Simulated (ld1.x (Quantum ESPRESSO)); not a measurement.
**Logarithmic derivatives: Gd, ultrasoft**

| Property | Result |
| --- | --- |
| Element | gadolinium |
| Generator | ld1.x (Quantum ESPRESSO) 7.5 |
| Type | ultrasoft |
| Functional | LDA (PZ) |
| Relativity | fully relativistic |
| Frozen core | [Kr] 4d10 |
| Valence charge | 18 |
| Reference configuration | 4f7 5s2 5p6 5d2 6s1 6p0 |
| Partial waves | 5s (bound): rcut 1.80, rcutus 2.35 bohr; 6s (bound): rcut 1.80, rcutus 2.35 bohr; 5p (bound): rcut 2.05, rcutus 2.70 bohr; 6p (bound, empty): rcut 2.05, rcutus 2.70 bohr; 5d (bound): rcut 2.00, rcutus 2.65 bohr; 5d channel at 0.8 Ry: rcut 2.00, rcutus 2.65 bohr; 4f (bound): rcut 0.75, rcutus 1.00 bohr; 4f channel at 1.95 Ry: rcut 0.75, rcutus 1.00 bohr |
| Local potential | all-electron potential smoothed inside 2.05 bohr (lloc = -1) |
| Core correction | none |
| Augmentation charge | PSQ, radius 0.75 bohr |

Open shells are filled in proportion to 2j + 1 (rel_dist='average').

The phase is arctan(r·u′/u) with u = r·R(r), unwrapped; energies in Ry, scanned from -6 to 5 Ry. A pole is an energy at which the radial function vanishes at the test radius. The pseudo phase is shifted by a multiple of π to meet the all-electron one at the reference energy, and phase errors are pseudo minus all-electron; the curves can meet again beyond the range given. Levels narrower than the energy grid can be missing from the lists of poles.

Problem. For each channel, where are the poles, and over which energies does the pseudopotential scatter like the atom?

Solution.

```csv
channel,radius (bohr),reference energy (Ry),"poles, all-electron","poles, pseudo",unbroken range about the reference energy with phases within 0.05 rad,phase error 1 Ry above the reference energy (rad)
s,2.96,-0.28,"-3.51, 2.40","-3.51, 2.42",the whole range,+0.001
p1/2,2.96,-0.10,"-2.03, 3.44","-2.04, 2.79",-2.2 to 0.5,-0.152
p3/2,2.96,-0.08,"-1.66, 3.82","-3.61, -1.66, 3.32",-3.3 to 0.8,-0.081
d3/2,2.96,-0.15,0.58,0.58,the whole range,-0.000
d5/2,2.96,-0.13,0.64,0.64,below 2.8,-0.000
f5/2,2.96,-0.58,"-0.56, 3.36","-0.56, 3.36",the whole range,+0.000
f7/2,2.96,-0.52,"-0.50, 3.38","-0.50, 3.38",the whole range,+0.000
```

A Bessel basis up to 400 Ry misses an occupied level by 0.03 Ry, so cutoffs and ghosts were not judged. Its overlap operator is not positive definite in a basis up to 400 Ry (lowest eigenvalue p1/2 -0.44, p3/2 -0.27), so the file is unfit for use: the generalised eigenproblem breaks down once the basis is large enough, and its test numbers describe a broken file.

Phases in the f7/2 channel:

```json
{"E (Ry)": "-6.00", "all-electron": "1.440", "pseudo": "1.440"}
{"E (Ry)": "-5.74", "all-electron": "1.437", "pseudo": "1.437"}
{"E (Ry)": "-5.48", "all-electron": "1.434", "pseudo": "1.434"}
{"E (Ry)": "-5.22", "all-electron": "1.431", "pseudo": "1.431"}
{"E (Ry)": "-4.96", "all-electron": "1.428", "pseudo": "1.428"}
{"E (Ry)": "-4.70", "all-electron": "1.425", "pseudo": "1.425"}
{"E (Ry)": "-4.44", "all-electron": "1.421", "pseudo": "1.421"}
{"E (Ry)": "-4.18", "all-electron": "1.417", "pseudo": "1.417"}
{"E (Ry)": "-3.92", "all-electron": "1.413", "pseudo": "1.413"}
{"E (Ry)": "-3.66", "all-electron": "1.408", "pseudo": "1.408"}
{"E (Ry)": "-3.40", "all-electron": "1.403", "pseudo": "1.403"}
{"E (Ry)": "-3.14", "all-electron": "1.397", "pseudo": "1.397"}
{"E (Ry)": "-2.88", "all-electron": "1.391", "pseudo": "1.391"}
{"E (Ry)": "-2.62", "all-electron": "1.384", "pseudo": "1.384"}
{"E (Ry)": "-2.36", "all-electron": "1.376", "pseudo": "1.376"}
{"E (Ry)": "-2.10", "all-electron": "1.367", "pseudo": "1.367"}
{"E (Ry)": "-1.84", "all-electron": "1.356", "pseudo": "1.356"}
{"E (Ry)": "-1.58", "all-electron": "1.344", "pseudo": "1.344"}
{"E (Ry)": "-1.32", "all-electron": "1.328", "pseudo": "1.328"}
{"E (Ry)": "-1.06", "all-electron": "1.306", "pseudo": "1.306"}
{"E (Ry)": "-0.80", "all-electron": "1.268", "pseudo": "1.268"}
{"E (Ry)": "-0.54", "all-electron": "-0.328", "pseudo": "-0.329"}
{"E (Ry)": "-0.28", "all-electron": "-1.836", "pseudo": "-1.836"}
{"E (Ry)": "-0.02", "all-electron": "-1.892", "pseudo": "-1.892"}
{"E (Ry)": "0.24", "all-electron": "-1.947", "pseudo": "-1.947"}
{"E (Ry)": "0.50", "all-electron": "-2.019", "pseudo": "-2.019"}
{"E (Ry)": "0.76", "all-electron": "-2.130", "pseudo": "-2.130"}
{"E (Ry)": "1.02", "all-electron": "-2.324", "pseudo": "-2.324"}
{"E (Ry)": "1.28", "all-electron": "-2.710", "pseudo": "-2.710"}
{"E (Ry)": "1.54", "all-electron": "-3.392", "pseudo": "-3.391"}
{"E (Ry)": "1.80", "all-electron": "-3.990", "pseudo": "-3.990"}
{"E (Ry)": "2.06", "all-electron": "-4.297", "pseudo": "-4.297"}
{"E (Ry)": "2.32", "all-electron": "-4.458", "pseudo": "-4.458"}
{"E (Ry)": "2.58", "all-electron": "-4.555", "pseudo": "-4.555"}
{"E (Ry)": "2.84", "all-electron": "-4.620", "pseudo": "-4.620"}
{"E (Ry)": "3.10", "all-electron": "-4.670", "pseudo": "-4.669"}
{"E (Ry)": "3.36", "all-electron": "-4.710", "pseudo": "-4.709"}
{"E (Ry)": "3.62", "all-electron": "-4.745", "pseudo": "-4.744"}
{"E (Ry)": "3.88", "all-electron": "-4.778", "pseudo": "-4.778"}
{"E (Ry)": "4.14", "all-electron": "-4.812", "pseudo": "-4.811"}
{"E (Ry)": "4.40", "all-electron": "-4.851", "pseudo": "-4.849"}
{"E (Ry)": "4.66", "all-electron": "-4.896", "pseudo": "-4.894"}
{"E (Ry)": "4.92", "all-electron": "-4.958", "pseudo": "-4.953"}
```

The calculation behind this took 2.8 s on one thread (processor not recorded).
